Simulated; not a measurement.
Reactions of CH$_{7}$B$_{2}$ClSi, SMILES `CB([SiH3])BCl`.

Program: an electronic-structure code. Geometries: PBE0-D4/def2-TZVP. ΔE: electronic, gas phase. CCSD(T)/CBS adds triple-zeta CCSD(T) − MP2 to the extrapolated MP2 energy (def2 sets, frozen cores). This one scheme is used for every species, atoms too. DFT in def2-TZVPP. B3LYP here is the variant with VWN-RPA as its local correlation; programs differ in this. No spin–orbit coupling; open shells (•) take unrestricted orbitals. Spin–orbit coupling would lower the free atoms: a little for B, C, Cl, Si. Bonds to Br are less sure, by a few kJ/mol each and by 10 to 20 or more in all where they break to atoms, as the def2 sets lack core-valence functions. Scalar relativity is left out up to krypton. Each species was taken in one conformer, which may not be the lowest.

| reaction | r2SCAN-D4 (kJ/mol) | B3LYP-D4 (kJ/mol) | PBE0-D4 (kJ/mol) | CCSD(T)/CBS(def2) (kJ/mol) |
| --- | --- | --- | --- | --- |
| `CB([SiH3])BCl` + H₂ → `CB[SiH3]` + `BCl` | -9 | -16 | -11 | -19 |
| `CB([SiH3])BCl` + HBr → `ClBBr` + `CB[SiH3]` | -77 | -75 | -75 | -81 |
| `CB([SiH3])BCl` + HCl → `ClBCl` + `CB[SiH3]` | -89 | -87 | -85 | -89 |
| `CB([SiH3])BCl` → 2 B• + C• + Cl• + 7 H• + Si• | 4150 | 4123 | 4134 | 4090 |
| `CB([SiH3])BCl` → `CBB([SiH3])Cl` | 5 | 4 | 5 | 4 |
| `CB([SiH3])BCl` + `C=C` → `C=CB(C)BCl` + SiH₄ | -26 | -29 | -24 | -30 |
| `CB([SiH3])BCl` + CH₃NH₂ → `CNB(C)[SiH3]` + `BCl` | -146 | -151 | -146 | -153 |
| `CB([SiH3])BCl` + `O[SiH2][SiH3]` → `[SiH3][SiH2]OBCl` + `CB[SiH3]` | -140 | -145 | -135 | -144 |
| `CB([SiH3])BCl` + H₂O → `CB(O)[SiH3]` + `BCl` | -140 | -143 | -135 | -140 |
| `CB([SiH3])BCl` + CH₃NH₂ → `CNBCl` + `CB[SiH3]` | -147 | -149 | -145 | -149 |

Largest T1 diagnostic: 0.014, for B•.

Wall times of runs on species here (2 to 15 atoms): PBE0-D4/def2-TZVPP single point (19 runs), 0.05 to 4.2 s each; PBE0-D4/def2-TZVP vibrational analysis (15 runs), 0.15 s to 4.3 min each. They ran on 2 to 4 threads of various AMD EPYC, Arm Neoverse and Intel Xeon processors (where recorded). Some hosts were shared, and the program was a development build.
